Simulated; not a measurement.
Isomers of C₂H₄GeO, relaxed with PBE0-D4/def2-TZVP; electronic energies, one conformer each and not always the lowest. Functionals use def2-TZVPP; CBS adds triple-zeta CCSD(T) − MP2 to the MP2 limit of def2-TZVPP and def2-QZVPP.

Outer-core shells of Ge are correlated without core-valence functions. Scalar relativity is left out up to krypton. Spin–orbit coupling is left out.

(1) Order them by energy at frozen-core CCSD(T)/CBS, lowest first. (Best estimate.)
A. `OC#[C][GeH3]`
B. `[GeH3][C]1=CO1`
C. `C#[C][GeH2][OH]`

(2) How do PBE0-D4, B2PLYP, PBE-D4, HF/CBS(def2) place them (kJ/mol, against `C#[C][GeH2][OH]`)? (An estimate is asked.)

## Answers

(1) C (0.0 kJ/mol), A (118.0 kJ/mol), B (295.6 kJ/mol).

(2) The calculation gave: 
| isomer | PBE0-D4 | B2PLYP | PBE-D4 | HF/CBS(def2) |
| --- | --- | --- | --- | --- |
| `[GeH3][C]1=CO1` | 270.0 | 289.6 | 244.0 | 342.3 |
| `OC#[C][GeH3]` | 91.9 | 110.8 | 88.7 | 115.3 |

Wall-clock times of runs on species here (8 atoms): PBE-D4/def2-TZVPP single point (3 runs), 1.9 to 3 s each; PBE0-D4/def2-TZVP vibrational analysis (3 runs), 89 s to 2.4 min each. They ran on 2 threads of various AMD EPYC and Arm Neoverse processors. The hosts were shared, and the program was a development build.
